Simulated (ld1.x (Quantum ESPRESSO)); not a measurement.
# Building the PAW potential for gadolinium (PBEsol, fully relativistic).

Input for ld1.x (Quantum ESPRESSO) 7.5:

```
&input
   title='Gd', zed=64., rel=2, dft='PBESOL', iswitch=3,
   config='[Xe] 4f7 5d1 6s1 6p0', rel_dist='average',
   nld=7, rlderiv=4.05, eminld=-6.0, emaxld=5.0, deld=0.02
 /
 &inputp
   pseudotype=3, lpaw=.true., tm=.true., lloc=-1, rcloc=2.00,
   nlcc=.true., rcore=0.55,
   which_augfun='PSQ', rmatch_augfun_nc=.true.,
   file_pseudopw='Gd.UPF', file_wfcaegen='ae.wfc', file_wfcncgen='nc.wfc', file_beta='beta', file_chi='chi', file_wfcusgen='us.wfc'
 /
8
5S  1  0   2.00   0.00  1.75  2.25  0.0
6S  2  0   1.00   0.00  1.75  2.25  0.0
5P  2  1   6.00   0.00  0.45  0.55  0.0
6P  3  1   0.00   0.00  0.45  0.55  0.0
5D  3  2   1.00   0.00  3.00  3.75  0.0
5D  3  2   0.00  -0.30  3.00  3.75  0.0
4F  4  3   7.00   0.00  0.90  1.20  0.0
4F  4  3   0.00   2.00  0.90  1.20  0.0
 &test
   configts(1)='4f7 5s2 5p6 5d1 6s1 6p0'
 /
```

Command:

```bash
ld1.x < Gd.in > Gd.out
```

The program printed (shortened: banner, matrices, multipoles, cross overlaps and the repeated all-electron block are left out):

```
[... start of the log left out ...]
     Speed at rcutus      2.489 a.u.,  v/c =  0.018166,  (v/c)^2 =  0.00032999

     Wfc 5P LC norm =  0.99980815 SC norm =  0.00019184 missing  0.00000001
     Speed at rcutus      2.752 a.u.,  v/c =  0.020083,  (v/c)^2 =  0.00040333

     Wfc 6P LC norm =  0.99997529 SC norm =  0.00002454 missing  0.00000017
     Speed at rcutus      0.719 a.u.,  v/c =  0.005244,  (v/c)^2 =  0.00002750

     Wfc 6P LC norm =  0.99997729 SC norm =  0.00002033 missing  0.00000239
     Speed at rcutus      0.826 a.u.,  v/c =  0.006029,  (v/c)^2 =  0.00003635

     Wfc 5D LC norm =  0.99992283 SC norm =  0.00007714 missing  0.00000003
     Speed at rcutus      0.209 a.u.,  v/c =  0.001522,  (v/c)^2 =  0.00000232

     Wfc 5D LC norm =  0.99992680 SC norm =  0.00007233 missing  0.00000088
     Speed at rcutus      0.223 a.u.,  v/c =  0.001630,  (v/c)^2 =  0.00000266

     Wfc 4F LC norm =  0.99946244 SC norm =  0.00053755 missing  0.00000000
     Speed at rcutus      1.710 a.u.,  v/c =  0.012478,  (v/c)^2 =  0.00015569

     Wfc 4F LC norm =  0.99947279 SC norm =  0.00052720 missing  0.00000001
     Speed at rcutus      1.732 a.u.,  v/c =  0.012643,  (v/c)^2 =  0.00015984
      Wfc-us  5S rcutus= 2.262  Estimated cut-off energy=    10.96 Ry
      Wfc-us  6S rcutus= 2.262  Estimated cut-off energy=    22.28 Ry
      Wfc-us  5P rcutus= 0.544  Estimated cut-off energy=   294.20 Ry
      Wfc-us  5P rcutus= 0.544  Estimated cut-off energy=   281.59 Ry
      Wfc-us  6P rcutus= 0.544  Estimated cut-off energy=   299.56 Ry
      Wfc-us  6P rcutus= 0.544  Estimated cut-off energy=   285.48 Ry
           1        1264        1263   101.10068653339655

 %%%%%%%%%%%%%%%%%%%%%%%%%%%%%%%%%%%%%%%%%%%%%%%%%%%%%%%%%%%%%%%%%%%%%%%%%%%%%%
     Error in routine compute_chi (1):
     n is too large
 %%%%%%%%%%%%%%%%%%%%%%%%%%%%%%%%%%%%%%%%%%%%%%%%%%%%%%%%%%%%%%%%%%%%%%%%%%%%%%

     stopping ...
```

The run stopped because near the origin the numerical χ = (ε − T − V_loc)φ did not join its small-r series within 0.05 bohr.

The run took about 0.16 s on one core of a shared server CPU.
